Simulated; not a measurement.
All-electron atom: Cn in [Rn] 5f14 6d10 7s2 (a chosen configuration; the ground configuration is not known). Calculated with a radial shooting solver on a logarithmic mesh with Libxc functionals: Dirac Kohn-Sham, exchange-only B88, spin-unpolarised, spherical densities, point nucleus.

Unscreened Slater integrals over Kohn-Sham orbitals (cm^-1). Large and small components are both included.

F0(6d5/2,6d5/2): 108360
F2(6d5/2,6d5/2): 56150
F4(6d5/2,6d5/2): 37128
F0(6d5/2,7s1/2): 89977
G2(6d5/2,7s1/2): 33908
F0(6d5/2,6d3/2): 113270
F2(6d5/2,6d3/2): 58731
G2(6d5/2,6d3/2): 58345
G4(6d5/2,6d3/2): 38741
F0(6d5/2,6p3/2): 126690
F2(6d5/2,6p3/2): 61204
G1(6d5/2,6p3/2): 69633
G3(6d5/2,6p3/2): 43560
F0(7s1/2,7s1/2): 80307
F0(7s1/2,6d3/2): 92449
G2(7s1/2,6d3/2): 30017
F0(7s1/2,6p3/2): 98244
G1(7s1/2,6p3/2): 14157
F0(6d3/2,6d3/2): 118910
F2(6d3/2,6d3/2): 62320
F0(6d3/2,6p3/2): 134820
F2(6d3/2,6p3/2): 68152
G1(6d3/2,6p3/2): 81891
G3(6d3/2,6p3/2): 51194
F0(6p3/2,6p3/2): 160120
F2(6p3/2,6p3/2): 87602

Run time: the calculation behind this took 0.26 s of wall time on one thread (processor not recorded).
